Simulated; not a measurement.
`C[B](C)[GaH2]` + `[SiH3]B[SiH3]` → `[SiH3][BH][GaH2]` + `CB(C)[SiH3]`  (redistribution)

Computed with an electronic-structure code on PBE0-D4/def2-TZVP structures; ΔE is electronic, products minus reactants. CCSD(T)/CBS is the MP2 limit (def2-TZVPP, def2-QZVPP) plus CCSD(T) − MP2 in def2-TZVPP, frozen cores. DFT in def2-TZVPP. For Ga outer-core shells are correlated without core-valence functions, which leaves a few kJ/mol of doubt a bond. Scalar relativity is left out up to krypton.

```csv
level,ΔE (kJ/mol)
r2SCANh,-14.6
SCS-MP2/def2-TZVPP,-11.4
```

Q: What does CCSD(T)/CBS give? (Estimate.)

A: Computed: -12.3 kJ/mol. The listed levels differ from it by -2.3, 0.9 kJ/mol.

Largest T1 diagnostic among the species: 0.015.

Leaving LDA and LC-ωPBE aside and taking each functional with its dispersion term where it has one, the values, not all of them listed here, spread over 3.4 kJ/mol, from B97M-V to BLYP-D4.

CCSD(T)/CBS has its own doubt, a few kJ/mol and more with outer-core shells, so smaller differences from it don't rank the levels.

Wall times of runs on species here: PBE0-D4/def2-TZVP vibrational analysis (4 runs), 43 s to 1.9 min each. They ran on 2 to 4 threads of various AMD EPYC, Arm Neoverse and Intel Xeon processors. Shared hosts; development build.
